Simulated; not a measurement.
A set of 12 reactions (ligand exchange), with CCSD(T)/CBS values in kJ/mol:

| reaction | ΔE |
| --- | --- |
| `N[SiH2][SiH2]F` + `BO` → `BO[SiH2]F` + `N[SiH3]` | -116.4 |
| `C[O][SnH2][OH]` + H₂Se → `C[O][SnH2][SeH]` + H₂O | -67.8 |
| `[F][GeH]([SH])[Cl]` + CH₃NH₂ → `C[NH][GeH]([F])[Cl]` + H₂S | 22.9 |
| `[SiH3][SiH2]OBCl` + `C[SeH]` → `C[Se]BCl` + `O[SiH2][SiH3]` | 57.8 |
| `B[NH][AlH2]` + `N=C[SeH]` → `[AlH2]/[N]=C\[SeH]` + `BN` | -15.8 |
| `[CH3][Hf]([Cl])([Cl])[Cl]` + `CCNC` → `CC[N](C)[Hf]([Cl])([Cl])[Cl]` + CH₄ | -128.8 |
| `O=C=NB(F)Cl` + H–F → `FB(F)Cl` + `N=C=O` | -36.4 |
| `Cl[SiH2][ZnH]` + `[OH][SnH3]` → `Cl[SiH2][O][SnH3]` + `[ZnH2]` | -112.5 |
| `Cl[SiH2][ZnH]` + `B[SeH]` → `B[Se][SiH2]Cl` + `[ZnH2]` | -37.9 |
| `[BH2][SnH2][C]#C` + `O[CH2][GeH3]` → `BO[CH2][GeH3]` + `C#[C][SnH3]` | -158.2 |
| `N[Si](Cl)(Cl)[Si](N)(Cl)Cl` + HCl → `N[Si](Cl)(Cl)Cl` + `N[SiH](Cl)Cl` | -100.2 |
| `[SiH3]O[SiH2][SiH3]` + `O[SiH2][SeH]` → `O[SiH2][Se][SiH3]` + `[SiH3]O[SiH3]` | -72.9 |

Program: an electronic-structure code. Geometries: PBE0-D4/def2-TZVP. ΔE: electronic, gas phase. CBS: MP2 limit from def2 TZ/QZ plus the TZ coupled-cluster correction, frozen cores. This one scheme is used for every species. DFT in def2-TZVPP. Elements past krypton have def2 core potentials. For Ge, Hf, Se, Sn outer-core shells are correlated without core-valence functions, which leaves a few kJ/mol of doubt a bond. Scalar relativity is left out up to krypton. One conformer a species, not always the lowest.

Task: Give the mean, mean absolute and largest difference (level minus CCSD(T)/CBS, kJ/mol) for: PBE-D4, PBE0-D4, ωB97M-V, PBE, r2SCAN, MP2/def2-TZVPP, CCSD/def2-TZVPP, CCSD(T)/def2-TZVPP, HF/def2-QZVPP, MP2/def2-QZVPP, SCS-MP2/def2-QZVPP, HF/CBS(def2), MP2/CBS(def2), CCSD/CBS(def2). (An estimate is asked.)

Result: the program gave:
```
             level  mean  mean absolute  largest
            PBE-D4   6.7           11.2     29.9
           PBE0-D4   4.8            7.4     20.1
           ωB97M-V  -0.1            3.9     -8.9
               PBE   7.7           12.6     28.7
            r2SCAN   0.5            5.7    -11.0
    MP2/def2-TZVPP  -5.6            6.1    -15.5
   CCSD/def2-TZVPP   0.0            3.9      8.1
CCSD(T)/def2-TZVPP  -0.5            3.1      6.9
     HF/def2-QZVPP  -2.5           14.1     28.3
    MP2/def2-QZVPP  -5.3            6.1    -11.6
SCS-MP2/def2-QZVPP  -3.9            5.3    -11.4
      HF/CBS(def2)  -2.5           14.3     28.5
     MP2/CBS(def2)  -5.1            6.3    -12.4
    CCSD/CBS(def2)   0.5            2.3      6.0
```

The largest T1 diagnostic in the set is 0.018, for `N=C=O` (customary mark 0.02).

CCSD(T)/CBS is a level of theory with its own doubt, and the functionals carry their triple-zeta basis error, so these figures describe this set and don't rank the functionals.

Wall-clock times of runs on species here (2 to 16 atoms): PBE-D4/def2-TZVPP single point (46 runs), 0.2 to 5.5 s each on 2 to 4 threads, plus one NVIDIA H100 GPU for 2 of the runs; wB97M-V/def2-TZVPP single point (46 runs), 0.55 to 27 s each on 2 to 4 threads, plus one NVIDIA H100 GPU for 2 of the runs; MP2/def2-QZVPP single point (31 runs), 4.7 to 35 s each on 2 to 4 threads, plus one NVIDIA H100 GPU for 5 of the runs; PBE0-D4/def2-TZVP vibrational analysis (39 runs), 0.8 s to 7.6 min each on 2 to 4 threads, plus one NVIDIA H100 GPU for 2 of the runs. They ran on various AMD EPYC, Arm Neoverse and Intel Xeon processors (where recorded). Some hosts and some GPUs were shared, and the program was a development build.
